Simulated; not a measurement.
Values are calculated unless marked as measured or tabulated.
Cm VIII, configuration [Hg] 5f5 6p4 (the NIST ground configuration). Code: a radial shooting solver on a logarithmic mesh with Libxc functionals. Model: scalar-relativistic Kohn-Sham, BLYP, spin-unpolarised, spherical densities, point nucleus.

Normalised radial functions P(r) = r R(r), r in bohr:

r              5p       6s       6p
0.001237   0.0092   0.0947   0.0042
0.001921   0.0183   0.1186   0.0084
0.002958   0.0358   0.1400   0.0163
0.004557   0.0687   0.1504   0.0313
0.007019   0.1273   0.1338   0.0580
0.01081    0.2215   0.0699   0.1009
0.01679    0.3467  -0.0532   0.1579
0.02586    0.4337  -0.1880   0.1972
0.03983    0.3283  -0.2037   0.1484
0.06135   -0.1078   0.0304  -0.0512
0.0945    -0.5777   0.3057  -0.2626
0.1456    -0.2326   0.0563  -0.0954
0.226      0.7623  -0.4297   0.3496
0.3482     0.3114   0.0998   0.0765
0.5363    -1.2317   0.5960  -0.5478
0.826     -1.1866  -0.4616   0.0568
1.272     -0.3066  -1.0774   0.9570
1.976     -0.0186  -0.4429   0.6632
3.043     -0.0002  -0.0446   0.1236
4.687     0.0000  -0.0006   0.0041

5p: eigenvalue -339.00 eV, 3 radial nodes at r = 0.0564, 0.161, 0.379 bohr, <r> = 0.690 bohr, 90 % of the charge inside 0.979 bohr. 6s: eigenvalue -140.45 eV, 5 radial nodes at r = 0.0142, 0.0590, 0.152, 0.333, 0.712 bohr, <r> = 1.28 bohr, 90 % of the charge inside 1.79 bohr. 6p: eigenvalue -105.71 eV, 4 radial nodes at r = 0.0562, 0.159, 0.364, 0.808 bohr, <r> = 1.51 bohr, 90 % of the charge inside 2.12 bohr.

The run behind this took 0.2 s (wall time) on one thread (processor not recorded).
